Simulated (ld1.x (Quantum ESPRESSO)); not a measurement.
zirconium (Zr): ultrasoft pseudisation with LDA (PZ), scalar-relativistic reference atom.

ld1.x (Quantum ESPRESSO) 7.5 was run on this input:

```
&input
   title='Zr', zed=40., rel=1, dft='PZ', iswitch=3,
   config='[Kr] 4d2 5s2 5p0',
   nld=3, rlderiv=2.30, eminld=-6.0, emaxld=5.0, deld=0.02
 /
 &inputp
   pseudotype=3, tm=.true., lloc=-1, rcloc=1.70,
   nlcc=.false.,
   which_augfun='PSQ', rmatch_augfun_nc=.true.,
   file_pseudopw='Zr.UPF', file_wfcaegen='ae.wfc', file_wfcncgen='nc.wfc', file_beta='beta', file_chi='chi', file_wfcusgen='us.wfc'
 /
6
4S  1  0   2.00   0.00  1.55  2.10  0.0
5S  2  0   2.00   0.00  1.55  2.10  0.0
4P  2  1   6.00   0.00  1.80  2.05  0.0
5P  3  1   0.00   0.00  1.80  2.05  0.0
4D  3  2   2.00   0.00  1.50  2.05  0.0
4D  3  2   0.00   0.10  1.50  2.05  0.0
 &test
   configts(1)='4s2 4p6 4d2 5s2 5p0'
 /
```

Command:

```bash
ld1.x < Zr.in > Zr.out
```

The program printed (shortened: banner, matrices, multipoles, cross overlaps and the repeated all-electron block are left out):

```
[... start of the log left out ...]
     s(1S/1S) =  1.000000  <r> =   0.0371  <r2> =    0.0019  r(max) =   0.0241
     s(2S/2S) =  1.000000  <r> =   0.1628  <r2> =    0.0312  r(max) =   0.1368
     s(2P/2P) =  1.000000  <r> =   0.1418  <r2> =    0.0246  r(max) =   0.1093
     s(3S/3S) =  1.000000  <r> =   0.4594  <r2> =    0.2420  r(max) =   0.4111
     s(3P/3P) =  1.000000  <r> =   0.4628  <r2> =    0.2497  r(max) =   0.4010
     s(4S/4S) =  1.000000  <r> =   1.2117  <r2> =    1.6673  r(max) =   1.0764
     s(4P/4P) =  1.000000  <r> =   1.3690  <r2> =    2.1551  r(max) =   1.1748
     s(3D/3D) =  1.000000  <r> =   0.4528  <r2> =    0.2481  r(max) =   0.3451
     s(4D/4D) =  1.000000  <r> =   2.2967  <r2> =    6.6053  r(max) =   1.6058
     s(5S/5S) =  1.000000  <r> =   3.6937  <r2> =   15.5874  r(max) =   3.1147
     s(5P/5P) =  1.000000  <r> =   5.0663  <r2> =   29.7732  r(max) =   4.1521

     ------------------------ End of All-electron run ------------------------

     --------------------- Generating US pseudopotential ---------------------

      Generating local potential from pseudized AE potential:
      Matching radius rcloc =   1.7000

      Local pseudo, rcloc= 1.709 Estimated cut-off energy=     8.48 Ry
      Wfc-us  4S rcutus= 2.088  Estimated cut-off energy=    12.77 Ry
      Wfc-us  5S rcutus= 2.088  Estimated cut-off energy=    26.10 Ry
      Wfc-us  4P rcutus= 2.036  Estimated cut-off energy=    20.25 Ry
      Wfc-us  5P rcutus= 2.036  Estimated cut-off energy=    36.76 Ry
      Wfc-us  4D rcutus= 2.036  Estimated cut-off energy=    27.28 Ry
      Wfc-us  4D rcutus= 2.036  Estimated cut-off energy=    28.41 Ry

     Q pseudized with Bessel functions
     Expected ecutrho=     198.1186 due to l1=  2   l2=  2

 %%%%%%%%%%%%%%%%%%%%%%%%%%%%%%%%%%%%%%%%%%%%%%%%%%%%%%%%%%%%%%%%%%%%%%%%%%%%%%
     Error in routine chargeps (1):
     negative rho
 %%%%%%%%%%%%%%%%%%%%%%%%%%%%%%%%%%%%%%%%%%%%%%%%%%%%%%%%%%%%%%%%%%%%%%%%%%%%%%

     stopping ...
```

The run stopped because the spherical valence density built from the smooth waves and the augmentation charge turned negative at some radius.

The run took about 0.17 s on one core of a shared server CPU.
